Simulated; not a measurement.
Q: These are the eigenvalues of the occupied orbitals of an atom or ion with whole-number occupations (hartree). Method: scalar-relativistic Kohn-Sham, exchange-only LDA, spin-polarised, spherical densities, point nucleus; computed with a radial shooting solver on a logarithmic mesh with Libxc functionals.

| orbital | eigenvalue |
|---|---|
| 1s | -4006.245 |
| 2s | -947.1803 |
| 2p | -843.4854 |

Which element is it, and in what charge state? The configuration may be excited. Open shells, if any, are filled with parallel spins first.

A: Z = 87, francium, charge +77: Fr77+ in [Ne]. The list shows which subshells hold electrons but not how many an open one holds; the 1s level, -4006.2 hartree, gives Z - s = 89.5 by -(Z - s)^2/2, which with screening and relativity narrows Z to a few neighbours, and the depths of the outer levels then fix element, charge and occupations together.

The run behind this took 0.08 s of wall time on one thread (processor not recorded).
